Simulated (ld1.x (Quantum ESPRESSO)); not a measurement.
## Configuration tests for polonium (Po) (ultrasoft)

polonium (Po), ultrasoft, made with ld1.x (Quantum ESPRESSO) 7.5 (LDA (PZ), scalar-relativistic). Core [Kr] 4d10 4f14, reference 5s2 5p6 5d10 6s2 6p4. Waves: 5s (bound): rcut 1.05, rcutus 1.10 bohr; 6s (bound): rcut 1.05, rcutus 1.10 bohr; 5p (bound): rcut 1.20, rcutus 1.55 bohr; 6p (bound): rcut 1.20, rcutus 1.55 bohr; 5d (bound): rcut 1.20, rcutus 1.55 bohr; 5d channel at 1.4 Ry: rcut 1.20, rcutus 1.55 bohr; 5f channel at -0.15 Ry: rcut 0.95, rcutus 1.30 bohr; 5f channel at 1.7 Ry: rcut 0.95, rcutus 1.30 bohr. Local part: all-electron potential smoothed inside 0.95 bohr (lloc = -1). Core correction: none. Augmentation charge: built from norm-conserving waves at rcut, not smoothed further.

Energies are relative to the spin-unpolarised reference configuration 5s2 5p6 5d10 6s2 6p4; without spin polarisation the order of configurations can differ from experiment. Not all tests gave a result: test run stopped at test 7 of 9 (negative rho).

Its overlap operator is not positive definite in a basis up to 400 Ry (lowest eigenvalue p -0.21, d -0.10), so the file is unfit for use: the generalised eigenproblem breaks down once the basis is large enough, and its test numbers describe a broken file.

```tsv
valence configuration	charge	ΔE all-electron (eV)	error AE − PS (meV)
5s2 5p6 5d10 6s2 6p3	+1	9.433	+448
5s2 5p6 5d10 6s2 6p2	+2	26.717	+1249
5s2 5p6 5d10 6s2 6p1	+3	52.592	+2305
5s2 5p5 5d10 6s2 6p4	+1	113.888	-715
5s2 5p6 5d10 6s2 6p4.3	-0.3	-1.441	-66
5s2 5p6 5d9 6s2 6p5	0	29.283	-1916
```

These tests converged, but a pseudo level misses the all-electron one widely, so the file describes the atom poorly there or has found another state: 5s2 5p6 5d10 6s2 6p3: 6s by 4.1 eV; 5s2 5p6 5d10 6s2 6p2: 6s by 4.7 eV; 5s2 5p6 5d10 6s2 6p1: 6s by 5.3 eV; 5s2 5p5 5d10 6s2 6p4: 6s by 5.5 eV; 5s2 5p6 5d10 6s2 6p4.3: 6s by 3.4 eV; 5s2 5p6 5d9 6s2 6p5: 6s by 4.5 eV.

An occupied level of the Bessel-basis test differs from the generator's by 4.37 Ry, so cutoffs and ghosts were not judged.  The potential misses its own reference levels by up to 3.5 eV, so it is not fit for use.

The calculation behind this needed 3.3 s on one thread (processor not recorded).
